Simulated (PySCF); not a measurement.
Several molecules and their computed UV-vis stick spectra, shuffled. Computed, not measured: TDDFT B3LYP/def2-SVPD, vertical, gas phase, core orbitals frozen in the response (PySCF). Geometries: GFN2-xTB; one conformer of each isolated species. Triplets are in the Tamm–Dancoff approximation. Ions are computed without counter-ions or solvent.

A. `C[P+]1(C)CC1`
B. `C(C[SiH3])[Si@@H](SC)Cl`
C. `C=C[PH+](C)C`
D. `O=S(=O)(Cl)C1=CSC=C1`

Lowest singlet levels (six at most, fewer where fewer were computed) with oscillator strengths:

1. 7.32 eV (f 0.471); 7.42 eV (f 0.002); 7.75 eV (f 0.001); 7.87 eV (f 0.004); 8.41 eV (f 0.017); 8.49 eV (f 0.025); T1 4.42 eV
2. 5.35 eV (f 0.003); 6.02 eV (f 0.023); 6.30 eV (f 0.022); 6.48 eV (f 0.004); 6.76 eV (f 0.002); 6.85 eV (f 0.004); T1 5.03 eV
3. 8.09 eV (f 0.148); 8.12 eV (f 0.004); 8.30 eV (f 0.003); 8.40 eV (f 0.000); 8.77 eV (f 0.003); 8.98 eV (f 0.020); T1 6.44 eV
4. 4.88 eV (f 0.012); 5.19 eV (f 0.090); 5.49 eV (f 0.004); 5.83 eV (f 0.048); 5.97 eV (f 0.043); 6.19 eV (f 0.002); T1 3.73 eV

Question: Which spectrum belongs to which structure?

Answer: 1 = C, 2 = B, 3 = A, 4 = D.
- A: S1 at 8.09 eV, HOMO→LUMO (82%), HOMO-1→LUMO+1 (10%); Löwdin shares by element: HOMO carbon 47% or more, phosphorus 31% (atoms not listed hold the other 22%); LUMO carbon 39% or more, phosphorus 36% (atoms not listed hold the other 25%); HOMO -13.35 and LUMO -4.68 eV; point group C2v, 1 of its 6 listed states under f = 0.0005.
- B: S1 at 5.35 eV, HOMO→LUMO (97%); Löwdin shares by element: HOMO sulfur 72%, carbon 10% or more, silicon 7% or more; LUMO sulfur 34%, silicon 16% or more, chlorine 16%, carbon 12% or more (atoms not listed hold the other 23%); HOMO -6.79 and LUMO -0.29 eV.
- C: S1 at 7.32 eV, HOMO→LUMO (94%); Löwdin shares by element: HOMO carbon 78% or more, phosphorus 5% (atoms not listed hold the other 17%); LUMO carbon 68% or more, phosphorus 10%, hydrogen 5% or more (atoms not listed hold the other 18%); HOMO -12.92 and LUMO -5.71 eV; point group Cs.
- D: S1 at 4.88 eV, HOMO→LUMO (91%); Löwdin shares by element: HOMO carbon 85% (atoms not listed hold the other 15%); LUMO sulfur 29%, chlorine 24%, carbon 16% or more (atoms not listed hold the other 30%); HOMO -7.84 and LUMO -2.29 eV.

Time and hardware: 4 timed runs behind this (TDDFT B3LYP/def2-SVPD; inputs of 12 to 18 atoms) needed 47 to 59 s of wall time each, on one thread of Arm Neoverse V1 (where recorded). Some hosts were shared with other jobs, which can slow a run.
